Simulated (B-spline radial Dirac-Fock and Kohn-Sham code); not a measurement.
Atomic SCF run for Cf

ΔSCF core binding energies without Breit or QED terms, calculated with a radial atomic solver. Keys: rel is the Hamiltonian (dirac, or spin-free x2c and nr, where L3 and M5 stand for the whole 2p and 3d shells), method is hf or an exchange,correlation pair (spin-unpolarised, also for the hole states), nuc the nuclear model, radius_factor scales its radius, rmax is the box in bohr, h the logarithmic mesh step, order the B-spline order, points the quadrature points per cell, c_factor scales the speed of light, and damp, ndamp, maxit and tol steer the iteration. The run stops when the commutator error falls below 10·tol·max(1, Z/10), or the numerical noise floor, and the energy has settled to about 1e-8 Ha; the virial ratio is −V/T.

Input (task.json):

```json
{"items": [{"Z": 98, "q": 0, "cfg": [[1, 0, 2], [2, 0, 2], [2, 1, 6], [3, 0, 2], [3, 1, 6], [3, 2, 10], [4, 0, 2], [4, 1, 6], [4, 2, 10], [4, 3, 14], [5, 0, 2], [5, 1, 6], [5, 2, 10], [5, 3, 10], [6, 0, 2], [6, 1, 6], [7, 0, 2]], "A": 251, "rrms": 5.8435, "do": "settings", "holes": ["K", "L3", "M5"],
  "settings": [{"rel": "dirac", "method": "hf", "nuc": "fermi", "radius_factor": 1.0, "rmax": 45.0, "h": 0.4, "order": 8, "points": 10, "c_factor": 1.0, "maxit": 60, "damp": 0.5, "ndamp": 3, "tol": 1e-08}]}]}
```

Command: `python xray2_run.py task.json out`

Ground-state iterations:

```
iter   energy (Ha)        error
   1   -33056.82721862  6.12e+00
   2   -33059.08681615  3.29e-01
   3   -33059.31159937  1.19e-01
   4   -33059.32682571  4.97e-02
   5   -33059.32870762  1.02e-02
   6   -33059.32894091  2.89e-03
   7   -33059.32896879  8.65e-04
   8   -33059.32897917  1.35e-04
   9   -33059.32898015  3.75e-05
  10   -33059.32898022  1.22e-05
  11   -33059.32898022  4.71e-07
```

The ground state converged in 11 iterations, with total energy -33059.32898 Ha, virial ratio 1.78841 and highest orbital energy -5.41 eV. ΔSCF binding energies: K (1s) 135861.2 eV, L3 (2p3/2) 19982.1 eV, M5 (3d5/2) 4260.8 eV.
